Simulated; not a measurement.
Values are calculated unless marked as measured or tabulated.
Problem. The table gives one normalised radial function P(r) = r R(r) of Es1.25+ in [Rn] 5f(up 5.5, down 5.5) 7s(up 0.75, down 0) (r in bohr). Code: a radial shooting solver on a logarithmic mesh with Libxc functionals. Model: scalar-relativistic Kohn-Sham, PBEsol, spin-polarised, spherical densities, point nucleus.

r           P
0.001544   0.0000
0.002475   0.0000
0.003968   0.0000
0.006413   0.0000
0.01028    0.0002
0.01648    0.0012
0.02664    0.0063
0.0427     0.0278
0.06901    0.1038
0.1106     0.2853
0.1774     0.5041
0.2867     0.3707
0.4596    -0.3513
0.7427    -0.9735
1.191     -0.8441
1.909     -0.4247
3.085     -0.1386
4.946     -0.0266
7.929     -0.0019

Which n and l does it have? It may be an empty orbital.

Solution. n = 5, l = 3: the number of nodes gives n - l - 1 = 1, the rise at small r (about r^(l+1), flatter next to the nucleus through relativity) gives l, and the extent must fit the shell. The curve is that of 5f up; the table hardly tells the two spins apart. 5f up: eigenvalue -13.154 eV, 1 radial node at r = 0.377 bohr, <r> = 1.15 bohr, 90 % of the charge inside 1.88 bohr.

The run behind this took 0.43 s on one thread (processor not recorded).
